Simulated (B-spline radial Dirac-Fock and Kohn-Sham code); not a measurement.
**Ionisation of each subshell: Lr²²⁺**

System: the Lr²²⁺ ion in the configuration [Xe] 4f14 5d10 5f1 6s2; nuclear rms radius 5.9465 fm (A = 266).

The run's input, task.json:

```json
{"items": [{
  "Z": 103,
  "q": 22,
  "cfg": [[1, 0, 2], [2, 0, 2], [2, 1, 6], [3, 0, 2], [3, 1, 6], [3, 2, 10], [4, 0, 2], [4, 1, 6], [4, 2, 10], [4, 3, 14], [5, 0, 2], [5, 1, 6], [5, 2, 10], [5, 3, 1], [6, 0, 2]],
  "A": 266,
  "rrms": 5.9465,
  "do": ["binding"]
}]}
```

Launch: `python xray_run.py task.json out`

These are calculated numbers from a radial atomic solver; the model is multi-electron Dirac-Fock with separately optimised hole states, Breit and Lamb-shift corrections added in first order. No correlation. Energies are counted from the vacuum level.

All terms are in eV, carry their sign (relaxation lowers the binding energy) and add up to the binding energy; ⟨r⟩ is the mean radius of the orbital in the initial state.

```tsv
subshell	−ε (Koopmans)	relaxation	Gaunt	retardation	self-energy	vacuum polarisation	binding energy	⟨r⟩ (bohr)
K (1s)	154724.8	-106.38	-796.49	77.65	-550.53	164.80	153513.9	0.011
L1 (2s)	30875.4	-59.10	-103.91	8.55	-97.94	28.95	30651.9	0.047
L2 (2p1/2)	29895.5	-66.02	-172.91	14.57	-14.99	5.20	29661.4	0.037
L3 (2p3/2)	23060.6	-57.05	-101.89	25.98	-9.07	-0.80	22917.7	0.049
M1 (3s)	8563.0	-29.84	-21.92	1.93	-22.95	6.91	8497.2	0.123
M2 (3p1/2)	8111.4	-31.79	-35.68	2.36	-4.13	1.38	8043.6	0.115
M3 (3p3/2)	6476.5	-27.04	-20.52	5.50	-2.52	-0.26	6431.6	0.136
M4 (3d3/2)	5784.2	-31.14	-15.70	1.62	1.32	-0.30	5740.0	0.117
M5 (3d5/2)	5480.0	-29.67	-11.18	1.76	0.59	-0.27	5441.2	0.123
N1 (4s)	2757.0	-10.70	-5.59	0.52	-6.38	1.94	2736.8	0.265
N2 (4p1/2)	2544.3	-11.03	-9.08	0.58	-1.01	0.37	2524.1	0.262
N3 (4p3/2)	2087.1	-8.82	-4.76	1.43	-0.59	-0.10	2074.3	0.300
N4 (4d3/2)	1755.7	-9.33	-3.03	0.28	0.44	-0.10	1743.9	0.293
N5 (4d5/2)	1675.4	-8.72	-1.90	0.33	0.25	-0.10	1665.3	0.303
N6 (4f5/2)	1238.8	-9.98	-0.39	-0.08	0.43	-0.08	1228.7	0.285
N7 (4f7/2)	1216.4	-9.65	0.14	-0.07	0.34	-0.08	1207.0	0.290
O1 (5s)	1049.5	-2.29	-1.57	0.15	-1.80	0.55	1044.5	0.528
O2 (5p1/2)	954.9	-2.25	-2.44	0.15	-0.24	0.09	950.2	0.540
O3 (5p3/2)	825.8	-1.64	-1.25	0.40	-0.13	-0.04	823.1	0.607
O4 (5d3/2)	680.7	-1.52	-0.66	0.07	0.15	-0.04	678.7	0.639
O5 (5d5/2)	659.9	-1.36	-0.39	0.08	0.10	-0.03	658.3	0.659
O6,7 (5f)	495.3	-0.99	0.07	-0.01	0.11	-0.03	494.5	0.733
P1 (6s)	504.7	-0.37	-0.55	0.05	-0.64	0.20	503.4	0.959
```

For the deepest level, K (1s), the Breit terms make up -0.468 % of the binding energy, QED -0.251 % and orbital relaxation -0.069 %.

Going to the tabulated ground configuration of the next ion removes an electron from P1 (6s), computed at 503.4 eV. NIST lists 510 ± 30 eV as the ionisation energy of this species (theoretical), +6.63 eV from the computed value, within the stated uncertainty.
